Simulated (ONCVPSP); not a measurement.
## Building the ONCV potential for Po (PW91, scalar-relativistic).

ONCVPSP 4.0.1 input, shortened (lines: element, Z, core and valence counts, functional; n l f; lmax; l rc ep ncon nbas qcut; lloc lpopt rc5 dvloc0; l nproj debl; icmod fcfact rcfact), PW91, scalar-relativistic:

```
  Po 84.00   11    4  -109134      upf
    1    0    2.00
    2    0    2.00
    2    1    6.00
    3    0    2.00
    3    1    6.00
    3    2   10.00
    4    0    2.00
    4    1    6.00
    4    2   10.00
    4    3   14.00
    5    0    2.00
    5    1    6.00
    5    2   10.00
    6    0    2.00
    6    1    4.00
    2
    0    1.45    0.00    4    8    5.50
    1    1.55    0.00    5    8   10.70
    2    1.95    0.00    3    7    7.70
    4    5    1.10    6.00
    0    2    2.70
    1    2    1.40
    2    2    3.90
    1    0.20    0.00
```

All-electron outer shells of the reference configuration (PW91, scalar-relativistic, ld1.x):

```tsv
shell	level (eV)	outermost node (bohr)	outermost maximum (bohr)
4f	-173.23	–	0.34
5s	-171.99	0.43	0.76
5p	-106.23	0.47	0.83
5d	-33.26	0.50	0.99
6s	-16.99	0.96	1.79
6p	-5.67	1.11	2.30
```

Question: Does the generator finish with these settings?

Answer: No. ONCVPSP 4.0.1 stopped with "optimize: ERROR ps0norm > uunorm, code will stop": the continuity conditions at rc already need more norm inside rc than the all-electron wave has, so norm conservation cannot be met. It happened in the s channel.

The ONCVPSP run behind this lasted 0.39 s of wall time on one thread (processor not recorded).
